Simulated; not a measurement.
`C[CH2][ZnH]` and `C[CH2][Zn][CH3]` differ in one atom or group.

PBE0-D4/def2-TZVP geometries, multiplicity 1. Each molecule was computed in one conformer, which needn't be the lowest.

Scalar relativity is left out up to krypton.

```
                               property  `C[CH2][ZnH]`
      HOMO energy (PBE/def2-TZVPP) / eV          -5.93
     LUMO energy (PBE0/def2-TZVPP) / eV          -0.36
  HOMO energy (ωB97M-V/def2-TZVPP) / eV          -9.22
      LUMO energy (PBE/def2-TZVPP) / eV          -1.09
HOMO–LUMO gap (ωB97M-V/def2-TZVPP) / eV          10.17
    LUMO energy (B3LYP/def2-TZVPP) / eV          -0.64
```

Give the same properties after the change, and the shifts. (Best estimate.)

The program gave:
```csv
property,`C[CH2][Zn][CH3]`,shift
HOMO energy (PBE/def2-TZVPP) / eV,-5.65,0.28
LUMO energy (PBE0/def2-TZVPP) / eV,0.05,0.41
HOMO energy (ωB97M-V/def2-TZVPP) / eV,-8.94,0.28
LUMO energy (PBE/def2-TZVPP) / eV,-0.69,0.40
HOMO–LUMO gap (ωB97M-V/def2-TZVPP) / eV,10.25,0.08
LUMO energy (B3LYP/def2-TZVPP) / eV,-0.23,0.41
```

With PBE0 the HOMO rises by 0.28 eV and the LUMO rises by 0.41 eV, so the gap widens by about 0.13 eV. PBE moves the HOMO by 0.28 eV and ωB97M-V by 0.28 eV.

B3LYP here is the variant with VWN-RPA as its local correlation; programs differ in this.

Positive LUMOs are unbound, so they and the gaps depend on the basis.

Wall times of runs on species here (9 to 12 atoms): PBE0-D4/def2-TZVPP single point (2 runs), 2 to 11 s each on 2 to 4 threads; PBE0-D4/def2-TZVP vibrational analysis (2 runs), 71 to 99 s each on 2 to 4 threads, plus one NVIDIA H100 GPU for one of the runs. They ran on AMD EPYC 7R13 or Arm Neoverse V2. The hosts and some GPUs were shared with other jobs. The program was a development build.
